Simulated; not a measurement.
The chlorine ion Cl4+, 13 electrons, occupied as [Ne] 3s2 4s1 (not the ground configuration).

Method: Dirac Kohn-Sham, PBEsol, spin-unpolarised, spherical densities, finite nucleus; Fermi nuclear charge, rms radius 3.3654 fm; computed with a radial shooting solver on a logarithmic mesh with Libxc functionals.

Energy parts (eV):
total: -12376.458
kinetic: 12443.387
electron-nucleus: -28640.320
Hartree: 4509.501
exchange-correlation: -689.026

Orbitals (lengths in bohr, moments of r in powers of bohr; r(max) is where P^2 peaks; r(90%) holds 90 % of the orbital's charge):
| orbital | occ. | eigenvalue (eV) | <r> | r(max) | r(90%) | <r^4> | small-component weight |
|---|---|---|---|---|---|---|---|
| 1s1/2 | 2 | -2823.429 | 0.09105 | 0.05952 | 0.163 | 0.0003211 | 3.65e-03 |
| 2s1/2 | 2 | -325.1534 | 0.4424 | 0.3614 | 0.691 | 0.09672 | 5.78e-04 |
| 2p1/2 | 2 | -265.9554 | 0.4023 | 0.2993 | 0.668 | 0.08578 | 5.58e-04 |
| 2p3/2 | 4 | -264.2369 | 0.4046 | 0.3011 | 0.671 | 0.08746 | 5.54e-04 |
| 3s1/2 | 2 | -79.2942 | 1.323 | 1.184 | 1.95 | 6.101 | 1.28e-04 |
| 4s1/2 | 1 | -32.4769 | 2.898 | 2.801 | 4.10 | 123.2 | 4.54e-05 |

The highest occupied level is 4s1/2 at -32.477 eV. The density falls to 0.001 e/bohr^3 at r = 3.97 bohr. The electron density at the nucleus is 3601 e/bohr^3.

The calculation behind this took 0.08 s (wall time) on one thread (processor not recorded).
